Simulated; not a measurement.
Consider the ligand exchange at the Si–O bond: `BO[SiH]([SiH3])Cl` + `CNC` → `CN(C)[SiH]([SiH3])Cl` + `BO`.

Calculated with an electronic-structure code (gas phase, PBE0-D4/def2-TZVP geometries, no zero-point term in ΔE). CBS: MP2 limit from def2 TZ/QZ plus the TZ coupled-cluster correction, frozen cores. This one scheme is used for every species. Functionals use def2-TZVPP. Each species was taken in one conformer, which may not be the lowest.

| level | ΔE (kJ/mol) |
| --- | --- |
| PBE0-D4 | 16.0 |
| HF/def2-QZVPP | 48.2 |

(1) What does CCSD(T)/CBS give? (Estimate.)

Largest T1 diagnostic among the species: 0.014.

Answers

(1) The calculation gave: +21.2 kJ/mol. The listed levels differ from it by -5.2, 27.0 kJ/mol.

In def2-TZVPP, CCSD(T) changes the Hartree–Fock value by −26.7 kJ/mol (the triples alone add −4.3 kJ/mol) and MP2 changes it by −30.2 kJ/mol. The D4 term adds −11.2 kJ/mol with B3LYP and −6.6 kJ/mol with PBE0; it sums over pairs of atoms, weighted by their polarisabilities, and B3LYP, whose exchange is more repulsive, gets the larger term. From PBE to PBE0 (25 % exact exchange), in def2-TZVPP and without D4, ΔE moves by +3.3 kJ/mol.

B3LYP here is the variant with VWN-RPA as its local correlation; programs differ in this.

CCSD(T)/CBS has its own doubt, a few kJ/mol and more with outer-core shells, so smaller differences from it don't rank the levels.

Wall-clock times of runs on species here (5 to 16 atoms): PBE0-D4/def2-TZVPP single point (4 runs), 0.65 to 10 s each; CCSD(T)/def2-TZVPP single point (4 runs), 2.5 s to 15 min each. They ran on 2 to 8 threads of Arm Neoverse V1 (where recorded). Some hosts were shared, so the times are rough. The program was a development build.
